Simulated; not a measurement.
Values are calculated unless marked as measured or tabulated.
Species: the seaborgium ion Sg+. Configuration: [Rn] 5f14 6d3 7s2. Level of theory: Dirac Kohn-Sham, exchange-only PBE, spin-unpolarised, spherical densities, finite nucleus; open shells fill j = l - 1/2 first; Fermi nuclear charge, rms radius 5.97 fm (estimated from 0.836 A^(1/3) + 0.57 fm) (a radial shooting solver on a logarithmic mesh with Libxc functionals).

Spin-orbit splittings of the eigenvalues, e(l+1/2) - e(l-1/2), with zeta = 2 splitting/(2l+1) and mean radii in bohr:

shell	occ.	splitting (eV)	zeta (eV)	<r> j=l-1/2	<r> j=l+1/2
2p	6	7971	5314	0.03523	0.04757
3p	6	1903	1268	0.1093	0.1313
3d	10	346.9	138.8	0.1122	0.1184
4p	6	529.8	353.2	0.2488	0.2898
4d	10	90.30	36.12	0.2820	0.2934
4f	14	25.91	7.403	0.2738	0.2791
5p	6	144.5	96.32	0.5180	0.6018
5d	10	20.99	8.396	0.6470	0.6741
5f	14	3.696	1.056	0.8535	0.8778
6p	6	25.05	16.70	1.183	1.443
6d	3	1.520	0.6080	2.121	2.292

Timing: the calculation behind this took 0.32 s (wall time) on one thread (processor not recorded).
